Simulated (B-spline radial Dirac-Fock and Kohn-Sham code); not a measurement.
Widths and yields of inner-shell holes in Es⁶⁺

System: Es⁶⁺, [Rn] 5f7.

Input of the calculation (task.json; shells as n, l, electrons):

```json
{"items": [{
  "Z": 99,
  "q": 6,
  "cfg": [[1, 0, 2], [2, 0, 2], [2, 1, 6], [3, 0, 2], [3, 1, 6], [3, 2, 10], [4, 0, 2], [4, 1, 6], [4, 2, 10], [4, 3, 14], [5, 0, 2], [5, 1, 6], [5, 2, 10], [5, 3, 7], [6, 0, 2], [6, 1, 6]],
  "A": 252,
  "rrms": 5.8505,
  "do": ["binding", "quiet", "decay"],
  "holes": ["K", "L1", "L2", "L3", "M1", "M2", "M3", "M4", "M5", "N1", "N2", "N3", "N4", "N5", "N6", "N7"]
}]}
```

Run with: `python xray_run.py task.json out`

Method: a relativistic independent-particle model: LDA orbitals of the hole state, radiative multipoles to third order, Auger rates from the Coulomb interaction with a continuum orbital, Dirac-Fock energies. Computed with an atomic code on a B-spline grid.

Partial widths are in eV. Coster-Kronig decay leaves a hole in the same principal shell; its rates are the weakest part of the model, often 1.5 to 2.5 times too large and more for N holes. Holes without an open Auger channel, or with an unreliable SCF state, are not listed.

```
hole  radiative  Auger  Coster-Kronig  total  fluorescence yield  lifetime (fs)
   K        122   2.37              0    124               0.981        0.00530
  L1       3.60   2.35           11.4   17.3               0.208         0.0379
  L2       6.12   3.16           2.48   11.8               0.520         0.0560
  L3       5.04   5.00              0   10.0               0.502         0.0656
  M1      0.185   1.84           18.0   20.0             0.00925         0.0329
  M2      0.194   1.93           13.7   15.8              0.0123         0.0417
  M3      0.219   2.87           8.68   11.8              0.0186         0.0559
  M4      0.294   3.94          0.161   4.39              0.0670          0.150
  M5      0.270   4.25              0   4.52              0.0597          0.146
  N1     0.0126  0.579           10.8   11.4             0.00111         0.0577
  N2     0.0149  0.626           8.97   9.61             0.00155         0.0685
  N3     0.0102  0.728           7.27   8.00             0.00128         0.0822
  N4    0.00679  0.850           4.42   5.27             0.00129          0.125
  N5    0.00520  0.962           4.89   5.86            0.000888          0.112
  N6   0.000249  0.557              0  0.557            0.000448           1.18
  N7   0.000222  0.627              0  0.628            0.000353           1.05
```
